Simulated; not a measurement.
Es LXXIV, configuration [Ar] 3d6 4f2 (not the ground configuration). Calculated with a radial shooting solver on a logarithmic mesh with Libxc functionals: scalar-relativistic Kohn-Sham, BLYP, spin-polarised, spherical densities, finite nucleus; open shells are filled with parallel spins first (spin-orbit coupling, left out, can overturn this in heavy ions); Fermi nuclear charge, rms radius 5.85 fm (estimated from 0.836 A^(1/3) + 0.57 fm).

Radial electron density D(r) = 4 pi r^2 rho(r):

r (bohr)   D(r) (e/bohr)  spin D(r)
0.0009054          28.86   -0.00174
0.001142           38.03   -0.00227
0.00144            49.45   -0.00292
0.001816           63.24   -0.00366
0.00229            79.24   -0.00449
0.002888           96.80   -0.00533
0.003642           114.6   -0.00608
0.004557           130.0   -0.00656
0.005747           141.5   -0.00652
0.007247           145.9   -0.00516
0.00914            142.4  0.0000585
0.01153            133.3     0.0177
0.01454            125.6     0.0749
0.01833            128.4      0.249
0.02312            146.8      0.737
0.02916            173.5       1.97
0.03648            187.9       4.63
0.046              173.7       9.94
0.05801            138.3       18.5
0.07316            116.3       29.1
0.09226            125.7       37.5
0.1164             135.2       38.3
0.1467             107.3       31.0
0.1851             57.18       20.9
0.2334             21.98       12.6
0.292              7.631       6.35
0.3682             2.077       2.01
0.4643            0.3173      0.316
0.5856           0.01964     0.0196
0.7385         0.0003733   0.000373

D(r) has 3 maxima, at r = 0.00731, 0.0371, 0.112 bohr, and minima at 0.0156, 0.0755 bohr, inside which lie 1.84, 10.92 electrons.

Timing: the run behind this took 0.16 s (wall time) on one thread (processor not recorded).
